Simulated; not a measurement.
Values are calculated unless marked as measured or tabulated.
The mean radii <r> (bohr) of the occupied orbitals of an atom or ion are listed with their occupations. Code: a radial shooting solver on a logarithmic mesh with Libxc functionals. Model: scalar-relativistic Kohn-Sham, LDA (Slater exchange, Perdew-Wang correlation), spin-polarised, spherical densities, finite nucleus; Fermi nuclear charge, rms radius of each element as measured or else 0.836 A^(1/3) + 0.57 fm.

orbital  occ.      <r>
1s up       1  0.01505
1s down     1  0.01505
2s up       1  0.06330
2s down     1  0.06330
2p up       3  0.05801
2p down     3  0.05801
3s up       1   0.1633
3s down     1   0.1633
3p up       3   0.1660
3p down     3   0.1660
3d up       5   0.1506
3d down     5   0.1506
4s up       1   0.3570
4s down     1   0.3569
4p up       3   0.3819
4p down     3   0.3819
4d up       5   0.3990
4d down     5   0.3989
4f up       7   0.4071
4f down     7   0.4071
5s up       1   0.7682
5s down     1   0.7680
5p up       3   0.8700
5p down     3   0.8690
5d up       5    1.073
5d down     5    1.066
6s up       1    1.777
6s down     1    1.765
6p up       3    2.151

Name the element and its charge. Open shells, if any, are filled with parallel spins first.

Answer. Z = 86, radon, charge +3: Rn3+ in [Hg] 6p3. The 1s radius gives Z: for a bare nucleus <r> = (2 gamma + 1)/(2Z) with gamma = sqrt(1 - (Z/c)^2), 0.01487 bohr for Z = 86, and screening makes it slightly larger (0.01505 here). The occupations add up to 83, and the charge is Z minus that.

Time and hardware: the calculation behind this needed 0.31 s (wall time) on one thread (processor not recorded).
